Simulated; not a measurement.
The numbers below are computed, except where a source is named.
Fl I, configuration [Rn] 5f14 6d10 7s2 7p2 (a chosen configuration; the ground configuration is not known). Code: a radial shooting solver on a logarithmic mesh with Libxc functionals. Model: scalar-relativistic Kohn-Sham, PBEsol, spin-polarised, spherical densities, finite nucleus; open shells are filled with parallel spins first; Fermi nuclear charge, rms radius 6.1 fm (estimated from 0.836 A^(1/3) + 0.57 fm).

Radial electron density D(r) = 4 pi r^2 rho(r):

```
   r/bohr * D(r) (the largest magnitude, 240, reaches the edge; | marks zero)
 0.001829 |                           *
 0.002078 |                              *
 0.002362 |                                *
 0.002685 |                                   *
 0.003051 |                                     *
 0.003468 |                                       *
 0.003941 |                                        *
 0.004516 |                                         *
 0.005132 |                                         *
 0.005833 |                                        *
  0.00663 |                                       *
 0.007535 |                                      *
 0.008564 |                                    *
 0.009733 |                                   *
  0.01106 |                                  *
  0.01267 |                                  *
   0.0144 |                                   *
  0.01637 |                                      *
  0.01861 |                                          *
  0.02115 |                                              *
  0.02404 |                                                   *
  0.02732 |                                                     *
   0.0313 |                                                      *
  0.03557 |                                                    *
  0.04043 |                                                *
  0.04595 |                                             *
  0.05222 |                                          *
  0.05936 |                                           *
  0.06746 |                                               *
  0.07729 |                                                    *
  0.08784 |                                                      *
  0.09984 |                                                    *
   0.1135 |                                              *
    0.129 |                                        *
   0.1466 |                                     *
   0.1666 |                                      *
   0.1909 |                                         *
   0.2169 |                                          *
   0.2465 |                                     *
   0.2802 |                             *
   0.3185 |                     *
    0.362 |                 *
   0.4114 |                 *
   0.4713 |                 *
   0.5357 |                 *
   0.6088 |              *
    0.692 |           *
   0.7865 |        *
   0.8938 |      *
    1.016 |     *
    1.155 |    *
    1.323 |   *
    1.503 |  *
    1.709 | *
    1.942 |*
    2.207 |*
    2.509 |*
    2.851 *
    3.267 *
    3.713 *
     4.22 *
    4.796 *
    5.451 *
    6.195 *
    7.041 *
    8.067 *
    9.169 *
    10.42 *
    11.84 *
```

D(r) has 5 maxima, at r = 0.00493, 0.0301, 0.0885, 0.207, 0.475 bohr, and minima at 0.0118, 0.0535, 0.150, 0.392 bohr, inside which lie 1.77, 10.43, 30.25, 62.87 electrons.

Timing: the calculation behind this took 0.8 s (wall time) on one thread (processor not recorded).
